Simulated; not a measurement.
At XLIX, 37 electrons, occupied as [Kr] 4d1 (the NIST ground configuration). Calculated with a radial shooting solver on a logarithmic mesh with Libxc functionals: Dirac Kohn-Sham, relativistic LDA (MacDonald-Vosko exchange, VWN5 correlation), spin-unpolarised, spherical densities, finite nucleus; open shells fill j = l - 1/2 first; Fermi nuclear charge, rms radius 5.5391 fm.

Unscreened Slater integrals over Kohn-Sham orbitals (hartree). Large and small components are both included. Empty in this configuration: 4d5/2.

\begin{tabular}{lr}
integral & value \\ \hline
F0(4d3/2,4d3/2) & 2.6772 \\
F2(4d3/2,4d3/2) & 1.3533 \\
F0(4d3/2,4p3/2) & 2.6161 \\
F2(4d3/2,4p3/2) & 1.3228 \\
G1(4d3/2,4p3/2) & 1.5912 \\
G3(4d3/2,4p3/2) & 1.0309 \\
F0(4d3/2,4p1/2) & 2.7115 \\
G1(4d3/2,4p1/2) & 1.7319 \\
F0(4d3/2,4s1/2) & 2.6907 \\
G2(4d3/2,4s1/2) & 1.3195 \\
F0(4d3/2,4d5/2) & 2.6510 \\
F2(4d3/2,4d5/2) & 1.3415 \\
G2(4d3/2,4d5/2) & 1.3318 \\
G4(4d3/2,4d5/2) & 0.90897 \\
F0(4p3/2,4p3/2) & 2.5696 \\
F2(4p3/2,4p3/2) & 1.3278 \\
F0(4p3/2,4p1/2) & 2.6556 \\
G2(4p3/2,4p1/2) & 1.3211 \\
F0(4p3/2,4s1/2) & 2.6369 \\
G1(4p3/2,4s1/2) & 1.7489 \\
F0(4p3/2,4d5/2) & 2.5925 \\
F2(4p3/2,4d5/2) & 1.3167 \\
G1(4p3/2,4d5/2) & 1.6082 \\
G3(4p3/2,4d5/2) & 1.0384 \\
F0(4p1/2,4p1/2) & 2.7564 \\
F0(4p1/2,4s1/2) & 2.7334 \\
G1(4p1/2,4s1/2) & 1.8117 \\
F0(4p1/2,4d5/2) & 2.6841 \\
G3(4p1/2,4d5/2) & 1.0883 \\
F0(4s1/2,4s1/2) & 2.7135 \\
F0(4s1/2,4d5/2) & 2.6644 \\
G2(4s1/2,4d5/2) & 1.3155 \\
F0(4d5/2,4d5/2) & 2.6258 \\
F2(4d5/2,4d5/2) & 1.3318 \\
F4(4d5/2,4d5/2) & 0.90857 \\
\end{tabular}

Time and hardware: the calculation behind this needed 0.07 s (wall time) on one thread (processor not recorded).
